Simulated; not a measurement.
The oxygen ion O2+, configuration 1s1 2s2 2p2 3d1 (not the ground configuration).

Method: non-relativistic Kohn-Sham, PBE, spin-polarised, spherical densities, point nucleus; open shells are filled with parallel spins first; computed with a radial shooting solver on a logarithmic mesh with Libxc functionals.

Energy parts (hartree):
total: -51.96868
kinetic: 51.86119
electron-nucleus: -116.86162
Hartree: 18.67260
exchange-correlation: -5.64084

Orbitals (lengths in bohr, moments of r in powers of bohr; <r^-3> diverges for s and p1/2):
| orbital | occ. | eigenvalue (hartree) | <r^-3> | <r^2> |
|---|---|---|---|---|
| 1s up | 1 | -24.08196 | - | 0.04884 |
| 1s down | 0 | -22.24155 | - | 0.05128 |
| 2s up | 1 | -2.90905 | - | 0.9817 |
| 2s down | 1 | -2.63580 | - | 1.061 |
| 2p up | 2 | -2.42659 | 11.79 | 0.8369 |
| 2p down | 0 | -2.10318 | 9.538 | 0.9631 |
| 3d up | 1 | -0.43274 | 0.1304 | 11.18 |

The highest occupied level is 3d up at -11.775 eV. The configuration is held as typed, so some empty levels lie below it. The electron density at the nucleus is 185.8 e/bohr^3. Spin moment in Bohr magnetons: 4. The density falls to 0.001 e/bohr^3 at r = 3.97 bohr. The spin density at the nucleus is 161.7 e/bohr^3 (1s 160.7, 2s 0.9), a Fermi contact field of 8.48e+03 T. Summed over all electrons, <r^2> = 14.94 bohr^2, which gives a Langevin (diamagnetic) susceptibility term of -11.8 x 10^-6 cm^3/mol. Virial ratio -V/T = 2.00207.

Run on one thread of a shared host, so times are rough (Arm Neoverse V2): 0.06 s of CPU time, 0.06 s wall, 14 iterations on 2476 mesh points.
